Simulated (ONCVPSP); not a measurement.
**Plane-wave convergence, ONCV potential for curium**

curium, optimised norm-conserving Vanderbilt (ONCV), made with ONCVPSP 4.0.1 (LDA (Perdew-Wang 92), fully relativistic). Core [Xe] 4f14 5d10, reference 5f7 6s2 6p6 6d1 7s0.5 (charge +1.5). Waves: 6s+7s: rc 2.45 bohr, ncon 4, nbas 8, qcut 5.9 1/bohr, 2 projectors; 6p: rc 1.75 bohr, ncon 3, nbas 6, qcut 4.8 1/bohr, 2 projectors, debl 3.5 Ha; 6d: rc 3.75 bohr, ncon 4, nbas 9, qcut 4.9 1/bohr, 2 projectors, debl 2.6 Ha; 5f: rc 1.15 bohr, ncon 4, nbas 7, qcut 8.7 1/bohr, 1 projector. Local part: polynomial inside 0.75 bohr (lpopt 3, dvloc0 0 Ha). Core correction: Teter function, fcfact 4.75, rcfact 1.

Open shells are filled in proportion to 2j + 1.

Problem. For each optimised wave give the share of its norm inside rc, the residual kinetic energy above qcut (Ha) and the cutoffs (Ha) for errors of 10, 1, 0.1 and 0.01 mHa per electron.

Solution.

```csv
wave,norm inside rc,residual KE,10 mHa,1 mHa,0.1 mHa,0.01 mHa
6s,0.984,5.4e-08,7.0,10.2,12.5,14.1
7s,0.171,3.1e-07,6.5,10.3,12.9,14.9
6p j=3/2,0.548,2.0e-03,8.5,17.7,39.5,82.6
p projector 2 j=3/2,0.067,5.4e-03,10.6,19.2,41.0,48.7
6p j=1/2,0.731,1.8e-03,5.5,18.9,46.9,97.3
p projector 2 j=1/2,0.082,6.2e-03,10.3,24.0,46.9,65.8
6d j=5/2,0.837,6.5e-10,4.1,5.7,7.2,8.4
d projector 2 j=5/2,0.169,1.7e-07,5.7,7.2,8.5,9.5
6d j=3/2,0.868,8.8e-10,4.5,6.1,7.5,8.6
d projector 2 j=3/2,0.175,9.9e-08,6.0,7.7,8.6,9.3
5f j=7/2,0.516,6.9e-02,88.8,146.7,168.8,256.7
5f j=5/2,0.541,8.1e-02,111.1,148.2,171.0,261.8
```

The occupied waves need 148 Ha and 171 Ha for 1 and 0.1 mHa. Note: ghosts flagged at negative energy: s at -546.4 eV, p3/2 at -281.0 eV, d5/2 at -95.9 eV, p1/2 at -196.2 eV, d3/2 at -69.7 eV; GHOST(+) flagged for s at 55.9 eV. A true bound ghost makes a file unfit for plane-wave use.

The ONCVPSP run behind this took 12 s (wall time) on one thread (processor not recorded).
